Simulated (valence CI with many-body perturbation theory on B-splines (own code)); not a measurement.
**Forbidden lines of Es¹⁷⁺**

Level of theory: relativistic CI+MBPT: four valence electrons over a frozen Dirac-Fock core [Xe] 4f14 5d10, radial functions for each j: 7 s, 7 p, 7 d, 7 f, 4 g, 2 h, with the one-electron correlation potential Σ1 (screened to all orders), the two-electron term Σ2, the three-electron term Σ3, Breit, model QED; selected single and double excitations, second order for the rest, scaled by the run's own slope (own B-spline code, finite nucleus).

No measured levels were compared; by estimate terms of the open shell hold to a few per cent of their energy, and close levels can change places; configurations with another count of f electrons can be misplaced by thousands of cm⁻¹.

Lines 1 to 50 of 120 in falling wavelength, among levels below 491810 cm⁻¹, chosen from the decays that carry over 1 % of a level's rate. Wavelengths and rates use the calculated energies, so an error of 2000 cm⁻¹ moves a line at 1493 nm by 30 % and its rate by three times that or more. Electric multipoles are in the length gauge, E1 and E2 with the static RPA response of the core. S is in atomic units (e²a₀⁴ for E2 and M2, e²a₀⁶ for E3), for M1 in squared Bohr magnetons. Weak lines are less certain than strong ones. Lines between different terms over intervals too small for the method are left out, as are lines whose strength nearly cancels. Where a level lies close to another of its J and parity, the split of strength between their lines is uncertain.

Levels are named by their leading jj configuration (3d3/2^4 stands for four electrons in 3d with j = 3/2), which in mixed levels can hold well under half, so a name can repeat and another be missing. Letters in brackets count levels of one name in rising energy.

```
λ vac (nm)                       Upper                       Lower  Type   A (s⁻¹)  S (a.u.)
      1585      (5f5/2 5f7/2 6s^2) J=1      (5f5/2 5f7/2 6s^2) J=2    M1  2.49e+00  1.10e+00
      1493      (5f5/2 6s^2 6p1/2) J=2      (5f5/2 5f7/2 6s^2) J=3    M1  1.06e+00  6.52e-01
      1271          (5f5/2^2 6s^2) J=2          (5f5/2^2 6s^2) J=4    E2  1.04e-04  1.54e-01
      1060      (5f5/2^2 5f7/2 6s) J=8  (5f5/2^2 5f7/2 6s) J=7 [a]    M1  1.52e+01  1.14e+01
      1055  (5f5/2 5f7/2^2 6s) J=8 [a]  (5f5/2 5f7/2^2 6s) J=7 [a]    M1  2.81e+01  2.08e+01
     888.0  (5f5/2 5f7/2^2 6s) J=8 [b]  (5f5/2 5f7/2^2 6s) J=7 [b]    M1  1.16e+01  5.13e+00
     677.9      (5f5/2 6s^2 6p1/2) J=3          (5f5/2^2 6s^2) J=2    M1  1.20e+01  9.68e-01
     653.0      (5f5/2 5f7/2 6s^2) J=6      (5f5/2 5f7/2 6s^2) J=5    M1  6.44e+01  8.65e+00
     623.0      (5f5/2 5f7/2 6s^2) J=1          (5f5/2^2 6s^2) J=0    M1  5.48e+01  1.47e+00
     614.7      (5f5/2 5f7/2 6s^2) J=2      (5f5/2 5f7/2 6s^2) J=3    M1  1.40e+01  6.03e-01
     574.3      (5f7/2 6s^2 6p1/2) J=3      (5f5/2 6s^2 6p1/2) J=2    M1  5.97e+01  2.93e+00
     560.5          (6s^2 6p1/2^2) J=0      (5f5/2 5f7/2 6s^2) J=1    M1  5.30e+01  3.46e-01
     550.2      (5f5/2 5f7/2^2 6s) J=9      (5f5/2^2 5f7/2 6s) J=8    M1  5.67e+01  6.66e+00
     543.0          (5f7/2^2 6s^2) J=2      (5f5/2 5f7/2 6s^2) J=1    M1  4.56e+01  1.35e+00
     510.1      (5f5/2 5f7/2 6s^2) J=3          (5f5/2^2 6s^2) J=2    M1  1.17e+02  4.02e+00
     509.6          (5f7/2^2 6s^2) J=6      (5f5/2 5f7/2 6s^2) J=6    M1  3.88e+01  2.48e+00
     506.4  (5f5/2 5f7/2^2 6s) J=8 [b]      (5f5/2^2 5f7/2 6s) J=8    M1  5.81e+01  4.75e+00
     476.3      (5f5/2^2 5f7/2 6s) J=8  (5f5/2 5f7/2^2 6s) J=8 [a]    M1  8.22e+01  5.60e+00
     474.0      (5f5/2 5f7/2 6s^2) J=5          (5f5/2^2 6s^2) J=4    M1  2.07e+02  8.99e+00
     473.5      (5f5/2 5f7/2 6s^2) J=2      (5f5/2 6s^2 6p1/2) J=3    M1  1.05e+01  2.06e-01
     448.1          (5f7/2^2 6s^2) J=4      (5f5/2 5f7/2 6s^2) J=3    M1  1.39e+02  4.18e+00
     442.1      (5f5/2 6s^2 6p1/2) J=3          (5f5/2^2 6s^2) J=4    M1  2.71e+00  6.08e-02
     414.7      (5f7/2 6s^2 6p1/2) J=3      (5f5/2 5f7/2 6s^2) J=3    M1  4.99e+00  9.23e-02
     407.4          (5f7/2^2 6s^2) J=4      (5f5/2 5f7/2 6s^2) J=4    M1  1.17e+02  2.64e+00
     404.5          (5f7/2^2 6s^2) J=2      (5f5/2 5f7/2 6s^2) J=2    M1  1.76e+02  2.16e+00
     396.1      (5f5/2 5f7/2 6s^2) J=4          (5f5/2^2 6s^2) J=4    M1  6.95e+01  1.44e+00
     395.2  (5f5/2 5f7/2^2 6s) J=8 [b]  (5f5/2^2 5f7/2 6s) J=7 [b]    M1  1.10e+02  4.28e+00
     382.8          (5f5/2^2 6s^2) J=0          (5f5/2^2 6s^2) J=2    E2  2.97e-01  2.18e-01
     380.2      (5f5/2 6s^2 6p1/2) J=2          (5f5/2^2 6s^2) J=2    M1  2.02e+01  2.06e-01
     368.1          (5f7/2^2 6s^2) J=4      (5f5/2 6s^2 6p1/2) J=3    M1  2.77e+00  4.61e-02
     364.0      (5f5/2 5f7/2 6s^2) J=3          (5f5/2^2 6s^2) J=4    M1  5.16e+00  6.45e-02
     348.5          (5f7/2^2 6s^2) J=4      (5f5/2 5f7/2 6s^2) J=5    M1  1.40e+01  1.98e-01
     345.3      (5f7/2 6s^2 6p1/2) J=3      (5f5/2 6s^2 6p1/2) J=3    M1  9.14e+00  9.76e-02
     342.6  (5f5/2 5f7/2^2 6s) J=8 [b]  (5f5/2^2 5f7/2 6s) J=7 [a]    M1  3.22e+01  8.15e-01
     328.1      (5f5/2^2 5f7/2 6s) J=8  (5f5/2 5f7/2^2 6s) J=7 [a]    M1  9.04e+01  2.01e+00
     325.9      (5f7/2 6s^2 6p1/2) J=4      (5f5/2 5f7/2 6s^2) J=3    M1  1.15e+01  1.33e-01
     303.8      (5f7/2 6s^2 6p1/2) J=4      (5f5/2 5f7/2 6s^2) J=4    M1  3.44e+01  3.22e-01
     296.6          (6s^2 6p1/2^2) J=0      (5f5/2 6s^2 6p1/2) J=2    E2  3.42e+00  7.01e-01
     292.6      (5f5/2 6s^2 6p1/2) J=2          (5f5/2^2 6s^2) J=4    E2  9.63e-01  9.23e-01
     291.6          (5f7/2^2 6s^2) J=2      (5f5/2 6s^2 6p1/2) J=2    M1  1.01e+01  4.66e-02
     286.2          (5f7/2^2 6s^2) J=6      (5f5/2 5f7/2 6s^2) J=5    M1  1.96e+02  2.22e+00
     281.4      (5f7/2 6s^2 6p1/2) J=4      (5f5/2 6s^2 6p1/2) J=3    M1  4.47e+02  3.32e+00
     278.8      (5f5/2 5f7/2 6s^2) J=2          (5f5/2^2 6s^2) J=2    M1  1.48e+02  5.95e-01
     269.8      (5f7/2 6s^2 6p1/2) J=4      (5f5/2 5f7/2 6s^2) J=5    M1  1.33e+01  8.73e-02
     255.3      (5f5/2 5f7/2^2 6s) J=9  (5f5/2 5f7/2^2 6s) J=8 [a]    M1  4.18e+01  4.90e-01
     245.4  (5f5/2 5f7/2^2 6s) J=8 [b]  (5f5/2 5f7/2^2 6s) J=8 [a]    M1  2.03e+01  1.89e-01
     243.9          (5f7/2^2 6s^2) J=2      (5f5/2 5f7/2 6s^2) J=3    M1  7.65e+01  2.06e-01
     237.1      (5f5/2 5f7/2 6s^2) J=1          (5f5/2^2 6s^2) J=2    M1  2.55e+01  3.78e-02
     228.8      (5f7/2 6s^2 6p1/2) J=3          (5f5/2^2 6s^2) J=2    M1  5.93e+00  1.84e-02
     218.1          (5f7/2^2 6s^2) J=2      (5f5/2 6s^2 6p1/2) J=3    M1  3.20e+01  6.15e-02
```

Run time: the calculation behind this took 5.1 min (wall time) on one thread of Intel Xeon at 2.3 GHz. The host was shared, so the time is rough.
